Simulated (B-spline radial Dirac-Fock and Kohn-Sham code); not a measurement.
## Successive ionisation energies of neptunium: Dirac-Fock against NIST

The computed values come from an atomic code on a B-spline grid: Dirac-Fock (average of configuration) total-energy differences with a finite nucleus, the Breit interaction including its frequency dependence, and self-energy and vacuum-polarisation corrections. Each value is the difference of the configuration-average energies of two neighbouring ions in their tabulated ground configurations. Electron correlation is not included. NIST's values refer to the lowest levels; many for high charge states are themselves semi-empirical or theoretical. Where a p, d or f shell is open in either ion the computed value averages over both j values and all terms, while the table refers to the lowest levels; that difference holds spin-orbit splitting (largest in heavy or highly charged ions), term energies where several electrons share open shells, and correlation, and it can reach 10 % or more.

| ion | configuration | computed (eV) | NIST (eV) | kind | NIST − computed (eV) |
| --- | --- | --- | --- | --- | --- |
| Np⁷³⁺ | [Ar] 3d2 | 9131.6 | 9270 ± 90 | theoretical | +138.42 |
| Np⁷⁴⁺ | [Ar] 3d1 | 9319.4 | 9450 ± 90 | theoretical | +130.61 |
| Np⁷⁵⁺ | [Ne] 3s2 3p6 | 10329.1 | 9970 ± 100 | theoretical | -359.11 |
| Np⁷⁶⁺ | [Ne] 3s2 3p5 | 10498.1 | 10130 ± 110 | theoretical | -368.11 |
| Np⁷⁷⁺ | [Ne] 3s2 3p4 | 10668.1 | 10300 ± 120 | theoretical | -368.14 |
| Np⁷⁸⁺ | [Ne] 3s2 3p3 | 10839.2 | 10470 ± 120 | theoretical | -369.20 |
| Np⁷⁹⁺ | [Ne] 3s2 3p2 | 11011.3 | 11730 ± 140 | theoretical | +718.72 |
| Np⁸⁰⁺ | [Ne] 3s2 3p1 | 11184.4 | 11930 ± 150 | theoretical | +745.61 |
| Np⁸¹⁺ | [Ne] 3s2 | 12317.9 | 12320 ± 160 | theoretical | +2.12 |
| Np⁸²⁺ | [Ne] 3s1 | 12500.1 | 12500 ± 170 | theoretical | -0.08 |
| Np⁸³⁺ | [He] 2s2 2p6 | 27242.4 | 25870 ± 190 | theoretical | -1372.44 |
| Np⁸⁴⁺ | [He] 2s2 2p5 | 27711.4 | 26300 ± 200 | theoretical | -1411.45 |
| Np⁸⁵⁺ | [He] 2s2 2p4 | 28184.3 | 26770 ± 220 | theoretical | -1414.25 |
| Np⁸⁶⁺ | [He] 2s2 2p3 | 28660.9 | 27210 ± 240 | theoretical | -1450.88 |
| Np⁸⁷⁺ | [He] 2s2 2p2 | 29141.3 | 31910 ± 250 | theoretical | +2768.67 |
| Np⁸⁸⁺ | [He] 2s2 2p1 | 29625.6 | 32500 ± 300 | theoretical | +2874.38 |
| Np⁹¹⁺ | 1s2 | 132902.9 | 132911 ± 3 | theoretical | +8.06 |
| Np⁹²⁺ | 1s1 | 135201.3 | 135202 ± 4 | theoretical | +0.75 |
